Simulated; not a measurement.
Isolated molecules relaxed with PBE0-D4/def2-TZVP; ΔE leaves out vibrations. CCSD(T)/CBS adds triple-zeta CCSD(T) − MP2 to the extrapolated MP2 energy (def2 sets, frozen cores). Functionals use def2-TZVPP. Elements past krypton have def2 core potentials. For Ge, Nb outer-core shells are correlated without core-valence functions, which leaves a few kJ/mol of doubt a bond. Scalar relativity is left out up to krypton. One conformer a species, not always the lowest.

Reaction (substitution at a C–N bond): `CC(C)(C)[N]=[Nb]([CH3])([F])[Cl]` + `[OH][Ge][Cl]` → `CC(C)(C)[O][Ge][Cl]` + `[CH3][Nb](=[NH])([F])[Cl]`

`CC(C)(C)[N]=[Nb]([CH3])([F])[Cl]`:

Cartesian coordinates in Å:
```
C -1.036 -1.482 0.735
C -0.957 -0.296 -0.223
C -1.724 0.899 0.341
C -1.506 -0.681 -1.595
N 0.423 0.078 -0.374
Nb 2.077 0.499 -0.656
C 2.717 1.044 1.313
F 2.144 2.010 -1.767
Cl 3.217 -1.399 -1.322
H -0.627 -1.213 1.711
H -0.468 -2.328 0.344
H -2.076 -1.793 0.869
H -1.653 1.753 -0.335
H -1.317 1.191 1.311
H -2.778 0.644 0.470
H -0.943 -1.520 -2.009
H -1.434 0.160 -2.286
H -2.555 -0.974 -1.512
H 2.605 0.195 1.995
H 2.121 1.873 1.706
H 3.771 1.342 1.284
```

`[OH][Ge][Cl]`:

Cartesian coordinates in Å:
```
O 0.425 -0.684 -0.828
Ge -0.909 0.460 -0.607
Cl -0.507 1.028 1.493
H 0.990 -0.804 -0.057
```

`CC(C)(C)[O][Ge][Cl]`:

```xyz
16

C     0.313   -1.351    0.275
C     0.054    0.060   -0.229
C    -1.153    0.679    0.458
C    -0.132    0.062   -1.738
O     1.211    0.873    0.017
Ge    2.208    1.474    1.328
Cl    1.277    0.636    3.172
H     1.206   -1.763   -0.202
H    -0.533   -1.999    0.033
H     0.455   -1.360    1.356
H    -2.054    0.109    0.222
H    -1.297    1.705    0.112
H    -1.025    0.687    1.541
H     0.752   -0.351   -2.229
H    -0.283    1.080   -2.100
H    -0.999   -0.540   -2.018
```

`[CH3][Nb](=[NH])([F])[Cl]`:

Cartesian coordinates in Å:
```
C 1.034 0.873 0.036
Nb -0.832 -0.154 0.175
N -0.396 -1.765 -0.290
F -1.386 -0.135 1.960
Cl -2.273 0.746 -1.376
H 1.773 0.427 0.708
H 0.886 1.925 0.307
H 1.424 0.814 -0.984
H -0.229 -2.729 -0.536
```

CCSD(T)/CBS gives +48.0 kJ/mol.

(1) Another level gave +42.1 kJ/mol. Which?
A. revPBE-D4/def2-TZVPP
B. CAM-B3LYP/def2-TZVPP
C. MP2/def2-TZVPP
D. r2SCAN-D4/def2-TZVPP

Largest T1 diagnostic among the species: 0.020.

Results:

(1) D. r2SCAN-D4 42.1, MP2/def2-TZVPP 68.6, revPBE-D4 47.0, CAM-B3LYP 38.1 kJ/mol.

Leaving LDA and LC-ωPBE aside and taking each functional with its dispersion term where it has one, the values, not all of them listed here, spread over 16.3 kJ/mol, from CAM-B3LYP-D4 to PBE-QIDH. LDA lies −5.8 kJ/mol from PBE without D4. At CCSD(T), def2-SVP lies −5.5 kJ/mol from the extrapolated value and def2-TZVPP +0.8 kJ/mol. In def2-TZVPP, CCSD(T) changes the Hartree–Fock value by +9.1 kJ/mol (the triples alone add +0.8 kJ/mol) and MP2 changes it by +28.9 kJ/mol.

CCSD(T)/CBS has its own doubt, a few kJ/mol and more with outer-core shells, so smaller differences from it don't rank the levels.

Wall times of runs on species here (4 to 21 atoms): LC-wPBE/def2-TZVPP single point (3 runs), 2.4 to 10 s each on 2 to 6 threads, plus one NVIDIA H100 GPU for 2 of the runs; PBE-D4/def2-TZVPP single point (4 runs), 2.8 to 4.8 s each on 2 to 6 threads, plus one NVIDIA H100 GPU for 2 of the runs; CAM-B3LYP-D4/def2-TZVPP single point (4 runs), 2.1 to 7 s each on 2 to 6 threads, plus one NVIDIA H100 GPU for 2 of the runs; CCSD(T)/def2-SVP single point (4 runs), 3.7 to 19 s each on 2 to 6 threads, plus one NVIDIA H100 GPU for 2 of the runs; PBE0-D4/def2-TZVP relaxation (4 runs), 13 to 40 s each on 2 to 6 threads, plus one NVIDIA H100 GPU for 2 of the runs; PBE0-D4/def2-TZVP vibrational analysis (3 runs), 82 s to 3.8 min each on 2 to 4 threads, plus one NVIDIA H100 GPU for one of the runs. The processor was AMD EPYC 7R13 (where recorded). Some hosts and some GPUs were shared, and the program was a development build.
